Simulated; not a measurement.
A made-up structure of C2H4OSi, closed shell:

```
8
angstrom
O 1.3798 0.4809 0.2418
C 2.5884 0.9016 0.4445
C 0.2586 0.0492 0.1133
Si -1.4176 -0.5982 -0.0901
H 2.8842 1.5709 -0.3225
H -2.3729 0.1402 0.7750
H -1.8407 -0.4478 -1.5060
H -1.4534 -2.0370 0.2754
```

It is relaxed with PBE-D4/def2-SVP and then PBE0-D4/def2-TZVP. Atoms count as bonded within 1.22 times the sum of their covalent radii (H–H: 0.88 Å). The end point is not checked to be a true minimum.

(1) Does its bonding change? (A judgement: the text doesn't fix the answer.)

## Answers

(1) Computed: No: no bond forms or breaks.

Where it ends: The first stage lowers the energy by 0.47 eV in 18 steps. It ends as C₂H₄OSi ([CH][O][C][SiH3]):
```tsv
atom	x (Å)	y (Å)	z (Å)
O1	1.3170	0.2454	-0.0116
C2	2.1770	0.9098	0.6253
C3	0.5898	-0.6106	-0.5463
Si4	-1.2487	-0.5673	-0.1109
H5	2.3334	1.8500	0.0658
H6	-1.6047	0.4984	0.8692
H7	-1.9653	-0.3567	-1.3927
H8	-1.5721	-1.9091	0.4325
```

Labels in which every atom is bracketed show which atoms are joined, not bond orders.

For scale, one of the runs: PBE0-D4/def2-TZVP relaxation, 154 basis functions, launched by `dft run in.yaml --threads 2 --pin off --events-out ev --progress --plain --max-ram 4352MiB`. The run took about 80 s on 2 CPU threads of an Arm Neoverse N1 (shared host).
